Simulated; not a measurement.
C$_{2}$H$_{5}$FGeO (`C[C](=O)[GeH2][F]`). Charge 0, multiplicity 1.

| atom | x (Å) | y (Å) | z (Å) |
| --- | --- | --- | --- |
| C1 | -0.5081 | -1.3933 | 0.2500 |
| C2 | -0.7948 | 0.0605 | 0.0539 |
| O3 | -1.9000 | 0.5379 | 0.0689 |
| Ge4 | 0.7315 | 1.3268 | -0.2588 |
| F5 | 2.2081 | 0.3895 | -0.1989 |
| H6 | 0.1739 | -1.5208 | 1.0964 |
| H7 | 0.0218 | -1.7812 | -0.6255 |
| H8 | -1.4321 | -1.9484 | 0.4147 |
| H9 | 0.8312 | 2.3750 | 0.8573 |
| H10 | 0.6686 | 1.9541 | -1.6580 |

Q: List the harmonic frequencies (cm⁻¹, unscaled) at PBE0-D4/def2-TZVP. (Estimate.)

A: The calculation gave: 39, 108, 123, 282, 312, 333, 552, 594, 643, 683, 763, 854, 946, 992, 1158, 1372, 1440, 1448, 1792, 2164, 2178, 3044, 3114, 3158.

Q: Is this a minimum?

A: Yes, all 24 modes are real.

Q: Give the ideal-gas thermochemistry at 298.15 K and 1 bar (rigid rotor, harmonic oscillator; point group Cs, symmetry number 1).

A: Zero-point energy 168.0 kJ/mol; H(298) − E = 189.5 kJ/mol; entropy 359.9 J/(mol·K), of which translation 170.2, rotation 113.4, vibration 76.3; G(298) − E = 82.2 kJ/mol. Modes under 100 cm⁻¹ are hindered rotations or soft bends, so the harmonic entropy is rough.

Q: Rotational constants (cm⁻¹)?

A: 0.1837, 0.07701, 0.056.

Wall times of runs on this molecule (10 atoms): PBE0-D4/def2-TZVP relaxation, 29 s; PBE0-D4/def2-TZVP vibrational analysis, 2.6 min. They ran on 4 threads of Arm Neoverse V1. The hosts were shared, and the program was a development build.
